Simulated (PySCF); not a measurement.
**$^{15}$N chemical shifts**

PySCF 2.14 calculation with shielding tensors at PBE0/pcSseg-1 (GIAO) and geometry from GFN2-xTB; non-relativistic, single conformer, equivalent nuclei averaged, in vacuum.

Shieldings were converted by a linear fit to measured shifts: $^{15}$N (scatter 6.3 ppm rms vs CH3NO2, solution or neat liquid). Occasional misses reach two or three times the rms, and more in compound classes unlike the fitted ones.

**Question.** Give the $^{15}$N shifts of `C=C[Si@@H]1NCC[C@H]1C(F)F`, `C#C[SiH2]N(C)CCC(F)F`, `C=C1[SiH2]N(C)C[C@@H]1C(F)F`.

**Answer.** 
```
                   compound                                        environment  δ (ppm)
  C=C[Si@@H]1NCC[C@H]1C(F)F  nitrogen bonded to C, Si, H, in a 5-membered ring   -363.4
       C#C[SiH2]N(C)CCC(F)F                         nitrogen bonded to 2 C, Si   -375.5
C=C1[SiH2]N(C)C[C@@H]1C(F)F   nitrogen bonded to 2 C, Si, in a 5-membered ring   -370.4
```

**Question.** Match the shifts -64.9, -114.9, -368.5 ppm to `CC[C@@H](F)[C@H](C)C#N`, `CCO[SiH](N)N`, `C/C=N/C=C(/F)CC`.

**Answer.** -64.9: C/C=N/C=C(/F)CC (imine nitrogen); -114.9: CC[C@@H](F)[C@H](C)C#N (nitrile nitrogen); -368.5: CCO[SiH](N)N (nitrogen bonded to Si, 2 H).

Cost: 6 timed runs behind this (PBE0/pcSseg-1 NMR shielding; inputs of 16 to 21 atoms) took 18 to 99 s of wall time each (median 58 s), on one thread of Arm Neoverse N1 or Arm Neoverse V1 (where recorded). Some hosts were shared with other jobs, which can slow a run.
